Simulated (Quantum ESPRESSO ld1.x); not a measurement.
Results of a calculation; reference values are marked as such.
Q: The table gives one normalised radial function P(r) = r R(r) (large component) of Md10+ in [Rn] 5f5 (r in bohr). Level of theory: Dirac Kohn-Sham, relativistic LDA (MacDonald-Vosko exchange, VWN5 correlation), spin-unpolarised, spherical densities, point nucleus; open shells fill j = l - 1/2 first (ld1.x of Quantum ESPRESSO 7.5).

r           P
0.00117    0.0002
0.00156    0.0004
0.002081   0.0007
0.002775   0.0012
0.003672   0.0023
0.004897   0.0044
0.006531   0.0086
0.008711   0.0167
0.01162    0.0320
0.01537    0.0595
0.0205     0.1092
0.02735    0.1912
0.03648    0.3118
0.04826    0.4544
0.06437    0.5735
0.08585    0.5555
0.1145     0.2779
0.1527    -0.2529
0.2021    -0.7370
0.2695    -0.7308
0.3595    -0.0101
0.4794     0.9657
0.6344     1.4170
0.8461     1.1264
1.128      0.5408
1.505      0.1526
2.007      0.0226
2.656      0.0016
3.543      0.0000

Which n and l does it have? It may be an empty orbital.

A: n = 5, l = 2: the number of nodes gives n - l - 1 = 2, the rise at small r points to l (for j = l - 1/2 the large component starts as r^gamma with gamma = sqrt(l^2 - (Z/c)^2) = 1.86 and the r^(l+1) term takes over further out; the orbital of l - 1 with the same j starts with the same power, but with a larger coefficient, and does not steepen), and the extent must fit the shell. The curve is that of 5d3/2; the two j differ most near the nucleus, where j = l - 1/2 has the larger amplitude, and in heavy atoms j = l - 1/2 is also the more compact. 5d3/2: eigenvalue -331.76 eV, 2 radial nodes at r = 0.135, 0.361 bohr, <r> = 0.695 bohr, 90 % of the charge inside 1.00 bohr.

Timing: the calculation behind this took 0.99 s on one thread of Intel Xeon at 2.6 GHz. The host was shared with other jobs, which can slow a run.
